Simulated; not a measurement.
`C=C[Si](N)(O)Cl` + H–F → `C=C[Si](N)(O)F` + HCl  (ligand exchange at the Si–Cl bond)

Calculated with an electronic-structure code (gas phase, PBE0-D4/def2-TZVP geometries, no zero-point term in ΔE). CCSD(T)/CBS adds triple-zeta CCSD(T) − MP2 to the extrapolated MP2 energy (def2 sets, frozen cores). This one scheme is used for every species. Functionals use def2-TZVPP. B3LYP here is the variant with VWN-RPA as its local correlation; programs differ in this. One conformer a species, not always the lowest.

Question: Is it downhill or uphill in electronic energy at CCSD(T)/CBS, and by how much? (An estimate is asked.)

Answer: Computed: Downhill: ΔE = -0.50 eV.

Question: What do these levels give: PBE-D4, r2SCAN-D4, B3LYP-D4, B2PLYP, PBE, HF/def2-TZVPP? (Best estimate.)

Answer: the program gave: PBE-D4 -0.43, r2SCAN-D4 -0.53, B3LYP-D4 -0.54, B2PLYP -0.57, PBE -0.48, HF/def2-TZVPP -0.69 eV.

Largest T1 diagnostic among the species: 0.011.

The D4 term adds +0.08 eV with B3LYP and +0.04 eV with PBE0; it sums over pairs of atoms, weighted by their polarisabilities, and B3LYP, whose exchange is more repulsive, gets the larger term. In def2-TZVPP, CCSD(T) changes the Hartree–Fock value by +0.14 eV (the triples alone add +0.03 eV) and MP2 changes it by +0.22 eV.

Wall times of runs on species here: PBE0-D4/def2-TZVP relaxation (4 runs), 0.65 to 55 s each. They ran on 2 to 4 threads of AMD EPYC 7R13 (where recorded), plus one NVIDIA H100 GPU for one of the runs. Some shared hosts and GPUs; development build.
